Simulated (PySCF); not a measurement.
## Es(64+): fine-structure interval

Es(64+) [Ar] 3d10 4s2 4p5 [4p1/2^2 4p3/2^3, M_J = 3/2] → Es(64+) [Ar] 3d10 4s2 4p5 [4p1/2^1 4p3/2^4, M_J = 1/2], as a difference of total energies. All numbers are calculated (PySCF 2.14, the two-component X2C-1e Hamiltonian, in an even-tempered Gaussian basis (15 s from 12 bohr⁻², ratio 2.8; 14 p from 16 bohr⁻², ratio 2.8; 8 d from 28 bohr⁻², ratio 2.8; 4 f from 67 bohr⁻², ratio 3)). Correlated levels: [Ne] frozen; the 70 highest virtual spinors dropped. "Screened" scales the spin-orbit matrix elements by Boettger's factors to mimic the two-electron term; Breit and QED terms are absent.

```json
{"method": "GHF (screened spin-orbit)", "fine-structure interval (cm⁻¹)": "3655200"}
{"method": "GMP2 (screened spin-orbit)", "fine-structure interval (cm⁻¹)": "3653300"}
{"method": "GHF (bare spin-orbit)", "fine-structure interval (cm⁻¹)": "3749800"}
```
